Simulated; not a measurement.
Species: CH$_{5}$NSi$_{2}$, SMILES `C1N=[SiH][SiH2]1` (charge 0, multiplicity 1).

Question: Give a relaxed geometry from B3LYP-D3(BJ)/def2-TZVP run with an electronic-structure code.

Answer: One answer among several that fit: the end point of this relaxation (other conformers can exist; outside a Z-matrix the atoms follow the SMILES, hydrogens last).
Z-matrix (Å, degrees):
```
C
H 1 1.0940
H 1 1.0940 2 107.11
N 1 1.4921 2 110.56 3 120.54
Si 4 1.6402 1 103.20 2 120.82
H 5 1.4847 4 124.68 1 179.98
Si 1 1.9333 2 112.89 3 -124.90
H 7 1.4857 1 117.85 2 127.01
H 7 1.4857 8 108.01 1 136.65
```
